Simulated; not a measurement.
Program: an electronic-structure code.

Input file:

```yaml
crystal:
  periodic: [false, false, false]
  atoms:
    - { symbol: Sn, position_ang: [0.109101, -0.09925, 0.561685] }
    - { symbol: H, position_ang: [-0.145307, 0.024755, 2.21879] }
    - { symbol: O, position_ang: [2.016819, -0.29495, 0.258955] }
    - { symbol: H, position_ang: [2.29386, -0.319784, -0.655306] }
    - { symbol: O, position_ang: [-0.550024, 1.441138, -0.429543] }
    - { symbol: H, position_ang: [-1.134321, 1.230524, -1.155726] }
    - { symbol: Cl, position_ang: [-0.989428, -1.933135, -0.383956] }
basis:
  gaussian: { orbitals: def2-mTZVP }
hamiltonian:
  xc: { name: BHLYP }
  dispersion: d4
neb:
  order_check: false
  images: 7
  f_tol: 0.05
  max_iterations: 8
  optimiser: lbfgs
  climbing: true
  final_atoms:
    - { symbol: Sn, position_ang: [-1.02343302, 0.1016664, 0.79068302] }
    - { symbol: H, position_ang: [1.90081232, -0.29284631, 1.57461746] }
    - { symbol: O, position_ang: [1.45696436, -0.00830424, 0.77477903] }
    - { symbol: H, position_ang: [1.58672197, -0.71298622, 0.13236086] }
    - { symbol: O, position_ang: [-0.99740959, 1.49974539, -0.60088409] }
    - { symbol: H, position_ang: [-0.7585262, 1.22144912, -1.48373524] }
    - { symbol: Cl, position_ang: [-0.56442984, -1.75942614, -0.77292204] }
  initial_path: idpp
  relax_end_points: true
```

Run as:

```bash
$ dft run input.yaml --threads 4 --pin off --max-ram 5120MiB --backend cpu --events-out ev --progress --plain --runs-dir out
```

Q: What happens when this is run?

A: The input was rejected before any iteration.

```
Error: invalid value for `basis.gaussian`: such a run doesn't read neb.relax_end_points; remove what it names
```

The BHLYP-D4/def2-mTZVP path search behind this (7 atoms in its input) lasted 0.02 s of wall time on 4 threads of Intel Xeon Platinum 8488C (Sapphire Rapids). The host was shared with other jobs. The program was a development build.
